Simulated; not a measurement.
trans-NiCl2(en)2 (C4H16Cl2N4Ni). Charge 0, multiplicity 3. Geometry r2SCAN-D4/def2-SVP; atoms count from 1.

| atom | x (Å) | y (Å) | z (Å) |
| --- | --- | --- | --- |
| C1 | 0.4751 | 2.0234 | -1.9947 |
| C2 | 0.2358 | 2.7847 | -0.6985 |
| C3 | -1.0244 | -2.1564 | 1.6118 |
| C4 | 0.3135 | -2.6516 | 1.0812 |
| Cl5 | 1.9253 | 0.4666 | 1.3433 |
| Cl6 | -1.9253 | -0.4665 | -1.3429 |
| N7 | 1.0533 | 0.7156 | -1.6752 |
| N8 | -0.6529 | 1.9942 | 0.1571 |
| N9 | -0.9757 | -0.6968 | 1.7293 |
| N10 | 0.5753 | -2.0129 | -0.2112 |
| Ni11 | 0.0001 | 0.0001 | 0.0001 |
| H12 | 2.0166 | 0.7976 | -1.3368 |
| H13 | 1.0248 | 0.0962 | -2.4852 |
| H14 | 1.1040 | 2.6271 | -2.6764 |
| H15 | -0.4910 | 1.8311 | -2.4915 |
| H16 | 1.1893 | 2.8917 | -0.1538 |
| H17 | -0.1541 | 3.7962 | -0.9213 |
| H18 | -1.6083 | 1.9644 | -0.2110 |
| H19 | -0.6625 | 2.3595 | 1.1095 |
| H20 | -0.3590 | -0.3966 | 2.4901 |
| H21 | -1.9092 | -0.3106 | 1.8705 |
| H22 | -1.2645 | -2.6660 | 2.5645 |
| H23 | -1.8184 | -2.3905 | 0.8824 |
| H24 | 1.1201 | -2.3324 | 1.7629 |
| H25 | 0.3145 | -3.7573 | 1.0330 |
| H26 | -0.0487 | -2.3650 | -0.9432 |
| H27 | 1.5464 | -2.1456 | -0.4938 |

Single mean-field runs in def2-TZVP are fitted with def2-universal-jkfit.

**Question.** Estimate the Mulliken populations from the PBE0/def2-TZVP orbitals of the program.

**Answer.** 
```
atom  charge (e)  spin (α − β)  d electrons
  C1       -0.17          0.00            –
  C2       -0.17          0.00            –
  C3       -0.17          0.00            –
  C4       -0.17          0.00            –
 Cl5       -0.60          0.08            –
 Cl6       -0.60          0.08            –
  N7       -0.38          0.06            –
  N8       -0.38          0.06            –
  N9       -0.38          0.06            –
 N10       -0.38          0.06            –
Ni11        0.36          1.60         8.56
 H12        0.25          0.00            –
 H13        0.24          0.00            –
 H14        0.12          0.00            –
 H15        0.15          0.00            –
 H16        0.15          0.00            –
 H17        0.12          0.00            –
 H18        0.25          0.00            –
 H19        0.24          0.00            –
 H20        0.25          0.00            –
 H21        0.24          0.00            –
 H22        0.12          0.00            –
 H23        0.15          0.00            –
 H24        0.15          0.00            –
 H25        0.12          0.00            –
 H26        0.25          0.00            –
 H27        0.24          0.00            –
```
Mulliken values depend strongly on the basis.

**Question.** Where does the spin sit?

**Answer.** Summed by element: C 0.00, Cl 0.16, N 0.25, Ni 1.60, H 0.00, of 2 unpaired in all. Largest on single atoms: Ni11 1.60, Cl6 0.08, Cl5 0.08.

**Question.** And the Mayer bond orders between heavy atoms (over 0.3)?

**Answer.** Cl5–Ni11 0.54 (2.39 Å); Cl6–Ni11 0.54 (2.39 Å); N7–Ni11 0.40 (2.10 Å); N8–Ni11 0.40 (2.10 Å); N9–Ni11 0.40 (2.10 Å); N10–Ni11 0.40 (2.10 Å); C1–C2 1.03 (1.52 Å); C1–N7 0.99 (1.47 Å); C2–N8 0.99 (1.47 Å); C3–C4 1.03 (1.52 Å); C3–N9 0.99 (1.47 Å); C4–N10 0.99 (1.47 Å).
